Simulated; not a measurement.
Reaction (SMILES): C[Si](O)(O)O [trihydroxy(methyl)silane] -> [CH2][Si](O)(O)O + H atom (the C-H bond at the site shown breaks; other sites are not compared here)
Each molecule is optimised on its own at B3LYP-D3(BJ)/def2-TZVP, one conformer each, not searched for the lowest.

Quantity: bond dissociation energy (electronic energy difference), in eV. Correlated levels leave the core frozen unless marked. UHF or UKS for open shells. No spin-orbit coupling. Non-relativistic. CBS(X,Y): correlation extrapolated as X^-3; Hartree-Fock from the larger set. [CCSD(T)-MP2]/basis is that difference in the basis named.

| level | program | bond dissociation energy (eV) | minus last row |
|---|---|---|---|
| HF/cc-pV(D+d)Z | unnamed code | 3.51 | -1.23 |
| HF/cc-pV(T+d)Z | unnamed code | 3.53 | -1.21 |
| BLYP-D3(BJ)/def2-TZVPD | unnamed code + dftd3 | 4.58 | -0.16 |
| BLYP/def2-TZVPD | unnamed code | 4.55 | -0.19 |
| revPBE/def2-TZVPD | unnamed code | 4.47 | -0.27 |
| PBE0/STO-3G | unnamed code | 5.90 | 1.16 |
| r2SCANh/def2-TZVPD | unnamed code | 4.50 | -0.24 |
| HSE06-D3(BJ)/def2-TZVPD | unnamed code + dftd3 | 4.58 | -0.16 |
| wB97M-V/def2-TZVPD | unnamed code | 4.71 | -0.03 |
| B2GP-PLYP/def2-TZVPD | unnamed code | 4.61 | -0.13 |
| MP2/6-31G* | unnamed code | 4.33 | -0.41 |
| SCS-MP2/6-31G* | unnamed code | 4.35 | -0.39 |
| SCS-MP2/cc-pV(T+d)Z | unnamed code | 4.70 | -0.04 |
| CCSD/cc-pV(D+d)Z | unnamed code | 4.47 | -0.27 |
| RI-MP2/CBS(cc-pV(T+d)Z,cc-pV(Q+d)Z)+[CCSD(T)-MP2]/cc-pV(T+d)Z | unnamed code | 4.74 | 0.00 |
